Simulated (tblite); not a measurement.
Species: C₅H₈O₃S.
Atom-mapped SMILES: `[CH3:1][C@@H:2]1[CH2:3][CH:4]=[C:5]1[S:6](=[O:7])(=[O:8])[OH:9]` (hydrogens: H10, H11, H12 on C1; H13 on C2; H14, H15 on C3; H16 on C4; H17 on O9)

Computed with GFN2-xTB (tblite), gas phase: Langevin dynamics at 400 K from the optimised GFN2-xTB geometry, time step 0.5 fs, friction 0.01 fs⁻¹, 2000 steps. Over the second half of the run the saved frames average 448 K.

The optimised geometry, where the run starts:
```
atom  x, y, z in Å
C1     -1.373    1.174    0.538
C2     -0.980    0.112   -0.470
C3     -1.360   -1.364   -0.140
C4      0.122   -1.631   -0.101
C5      0.442   -0.371   -0.377
S6      1.957    0.518   -0.523
O7      1.738    1.698   -1.290
O8      3.031   -0.366   -0.867
O9      2.195    0.944    1.024
H10    -2.443    1.361    0.498
H11    -0.844    2.098    0.315
H12    -1.107    0.860    1.545
H13    -1.265    0.419   -1.477
H14    -1.867   -1.493    0.814
H15    -1.905   -1.893   -0.918
H16     0.689   -2.526    0.072
H17     2.962    0.471    1.349
```

t = 150 fs, T = 240 K, E(pot) 0.901 eV above the start
```
atom  x, y, z in Å  |  force x, y, z in eV/Å
C1     -1.227    0.929    1.126    0.049   1.161   1.221
C2     -1.314    0.300   -0.221    2.732  -0.996   0.200
C3     -1.801   -1.127   -0.329   -1.837  -1.641  -0.658
C4     -0.409   -1.577   -0.465    0.412  -1.605   0.739
C5      0.101   -0.382   -0.375    0.163   3.080  -0.447
S6      1.758    0.383   -0.365    0.734  -2.276  -1.635
O7      1.838    1.444   -1.325   -0.393   0.129   1.013
O8      2.701   -0.711   -0.549   -0.641   0.209  -0.394
O9      2.064    0.723    1.154   -0.720   0.945   0.651
H10    -2.241    1.206    1.484    0.758   0.058   0.014
H11    -0.564    1.843    1.000   -0.976  -0.907   0.425
H12    -0.725    0.270    1.877   -0.605   0.475  -0.595
H13    -1.601    0.994   -0.955   -0.373   0.674  -1.010
H14    -2.399   -1.510    0.479    0.198  -0.006   1.060
H15    -2.403   -1.527   -1.159    0.087   0.958  -0.501
H16     0.016   -2.553   -0.445    0.202  -0.369  -0.244
H17     2.345   -0.140    1.460    0.211   0.111   0.162
```

t = 175 fs, T = 422 K, E(pot) 0.649 eV above the start
```
atom  x, y, z in Å  |  force x, y, z in eV/Å
C1     -1.302    0.986    1.259    0.876   0.125   0.706
C2     -1.209    0.403   -0.112    1.500  -1.964  -1.022
C3     -1.718   -1.104   -0.277   -1.774   0.251  -0.582
C4     -0.331   -1.508   -0.491    0.746   2.247   0.311
C5      0.182   -0.263   -0.463   -3.623  -0.961   1.105
S6      1.750    0.302   -0.446    1.724   0.861   0.091
O7      1.738    1.495   -1.233    0.601  -0.033   0.047
O8      2.650   -0.789   -0.745   -0.220   0.843   0.385
O9      1.963    0.761    1.155    1.037  -1.190  -0.688
H10    -2.344    1.103    1.442   -0.727   0.448   0.492
H11    -0.761    1.929    1.262   -0.295   0.236  -0.019
H12    -0.846    0.433    2.104   -0.300  -0.251  -0.793
H13    -1.524    1.151   -0.855   -0.074  -0.541   0.160
H14    -2.318   -1.582    0.509    0.609   0.415   0.418
H15    -2.345   -1.356   -1.159    0.294   0.668   0.013
H16     0.169   -2.388   -0.668    0.626  -1.788  -0.302
H17     2.754    0.262    1.472   -1.000   0.634  -0.322
```

t = 425 fs, T = 381 K, E(pot) 0.806 eV above the start
```
atom  x, y, z in Å  |  force x, y, z in eV/Å
C1     -1.082    1.354    1.776   -0.057   1.176  -0.801
C2     -1.343    0.663    0.432    1.541  -2.752  -0.183
C3     -1.723   -0.919    0.496    0.305   0.837   0.107
C4     -0.330   -1.220   -0.150   -2.836  -1.405   0.737
C5     -0.067    0.036   -0.265    0.467   3.073   0.217
S6      1.603    0.617   -0.542   -0.300  -1.385   3.504
O7      1.846    1.879   -1.072   -0.026   2.257  -1.342
O8      2.503   -0.435   -0.835    0.301  -0.948  -0.944
O9      1.800    0.770    1.144   -0.523   0.205  -0.750
H10    -1.914    2.046    2.072    0.610  -0.812  -0.334
H11    -0.186    1.985    1.601   -0.481  -0.301   0.392
H12    -0.870    0.667    2.588   -0.028  -0.052  -0.197
H13    -1.951    1.212   -0.271   -0.083   0.209   0.069
H14    -1.833   -1.272    1.535    0.104   0.078  -0.556
H15    -2.635   -1.139   -0.078    0.518  -0.197   0.101
H16     0.098   -2.154   -0.448    0.162   0.046   0.038
H17     2.718    0.815    1.389    0.326  -0.027  -0.059
```

t = 600 fs, T = 414 K, E(pot) 0.831 eV above the start
```
atom  x, y, z in Å  |  force x, y, z in eV/Å
C1     -1.164    1.466    2.020   -0.957   0.251  -0.619
C2     -1.255    0.787    0.657   -0.324  -1.394  -0.466
C3     -1.822   -0.691    0.580    0.504  -0.466  -1.973
C4     -0.445   -1.112   -0.001    0.366  -0.035   0.966
C5      0.009    0.146    0.116   -0.900  -0.182   0.303
S6      1.519    0.729   -0.462   -0.026  -0.251   0.470
O7      1.435    1.637   -1.532   -0.428   1.574  -1.133
O8      2.189   -0.467   -0.737    1.626  -1.839  -0.275
O9      2.218    1.506    0.755    0.436   0.778  -0.087
H10    -2.181    1.860    2.322    1.231  -0.744  -0.018
H11    -0.574    2.283    1.708    0.706   1.476   0.447
H12    -0.603    0.951    2.798   -0.569  -0.280  -0.171
H13    -1.687    1.517   -0.075    0.062  -0.749   0.550
H14    -2.031   -1.219    1.498   -0.433   0.248   0.064
H15    -2.555   -0.848   -0.261    0.204   0.191   1.266
H16     0.071   -2.116   -0.223   -1.095   1.925   0.185
H17     2.746    2.205    0.324   -0.406  -0.505   0.492
```

t = 625 fs, T = 480 K, E(pot) 0.622 eV above the start
```
atom  x, y, z in Å  |  force x, y, z in eV/Å
C1     -1.213    1.305    2.072    1.275   1.613  -0.871
C2     -1.358    0.845    0.617   -0.161  -0.756   0.308
C3     -1.931   -0.636    0.551    0.721   0.482   0.449
C4     -0.520   -1.030    0.187    0.129  -0.432  -0.335
C5     -0.035    0.201    0.202   -0.090   0.992  -0.772
S6      1.561    0.733   -0.473   -1.202  -0.879   2.734
O7      1.297    1.623   -1.541    0.483   0.444  -0.651
O8      2.264   -0.508   -0.618    0.493   0.580  -0.520
O9      2.263    1.566    0.845   -1.348  -0.693  -1.212
H10    -2.177    1.576    2.457   -0.224  -0.149   0.535
H11    -0.581    2.239    2.021   -0.667  -0.648   0.218
H12    -0.606    0.621    2.688   -0.827   0.058  -0.367
H13    -1.905    1.558   -0.082    1.012  -0.693   0.969
H14    -2.307   -1.020    1.527    0.086   0.198  -0.934
H15    -2.578   -0.791   -0.301   -0.429  -0.135   0.207
H16    -0.070   -1.950   -0.142   -0.087  -0.086   0.315
H17     3.173    1.662    0.630    0.835   0.103  -0.075
```

t = 650 fs, T = 430 K, E(pot) 0.929 eV above the start
```
atom  x, y, z in Å  |  force x, y, z in eV/Å
C1     -1.384    1.295    2.139    2.553   1.135  -0.598
C2     -1.325    0.831    0.700   -2.197   2.031  -0.874
C3     -1.966   -0.587    0.504    0.002   0.388   2.273
C4     -0.561   -0.990    0.305    0.136  -1.028  -0.759
C5     -0.076    0.225    0.220    1.073   0.353   0.143
S6      1.504    0.703   -0.363    1.572  -0.586  -2.098
O7      1.337    1.515   -1.528   -0.581   0.587   0.516
O8      2.443   -0.377   -0.613   -1.058  -0.297   0.741
O9      2.179    1.486    0.828    0.091   0.581   0.933
H10    -2.370    1.279    2.360   -3.024  -0.013   1.159
H11    -0.992    2.308    2.426   -0.137  -0.817  -0.900
H12    -0.833    0.591    2.705    0.412  -0.701   0.866
H13    -1.909    1.544    0.057    0.996  -0.046   0.263
H14    -2.468   -1.002    1.418    0.158   0.240  -1.035
H15    -2.562   -0.555   -0.381   -0.424  -0.526  -0.275
H16    -0.082   -1.901    0.186    0.498  -1.528  -0.299
H17     2.859    0.890    1.159   -0.069   0.226  -0.059
```

t = 725 fs
```
atom  x, y, z in Å
C1     -1.543    1.474    1.884
C2     -1.353    0.714    0.564
C3     -2.046   -0.695    0.457
C4     -0.675   -1.217    0.024
C5     -0.035   -0.080    0.371
S6      1.475    0.664   -0.122
O7      1.009    1.573   -1.128
O8      2.416   -0.348   -0.330
O9      2.096    1.574    1.164
H10    -2.587    1.992    1.800
H11    -0.793    2.296    1.991
H12    -1.425    0.745    2.719
H13    -1.529    1.574   -0.177
H14    -2.506   -1.099    1.371
H15    -2.788   -0.842   -0.298
H16    -0.352   -2.176   -0.239
H17     2.614    0.981    1.702
```

**Question.** Estimate the potential energy and the forces of this last frame.

**Answer.** 0.858 eV above the start.

```tsv
atom	Fx (eV/Å)	Fy (eV/Å)	Fz (eV/Å)
C1	-0.721	0.421	0.020
C2	0.559	0.807	0.403
C3	0.622	0.211	-0.607
C4	-0.275	1.668	1.837
C5	-1.880	0.435	-0.451
S6	-1.267	1.959	1.084
O7	0.822	-0.148	0.151
O8	1.601	-1.296	-0.761
O9	-1.033	-0.586	-1.052
H10	1.726	-1.124	0.712
H11	-0.551	-0.804	-0.112
H12	-0.471	0.918	-0.366
H13	0.206	-1.950	0.178
H14	0.641	0.240	-0.054
H15	-0.478	0.284	-0.688
H16	0.336	-0.926	-0.346
H17	0.166	-0.109	0.050
```

The bond farthest from its length at the start is C1–H10 (1.168 against 1.088 Å), and half the difference of its two atoms' forces along it is -1.46 eV/Å (positive lengthens). The largest atomic force is 2.57 eV/Å.

What follows is the cost of the whole dynamics run. The run took 24 s on one thread of an Arm Neoverse N1, shared host with 64 logical CPUs at a one-minute load of 60, and the process peaked at 0.18 GiB of memory.
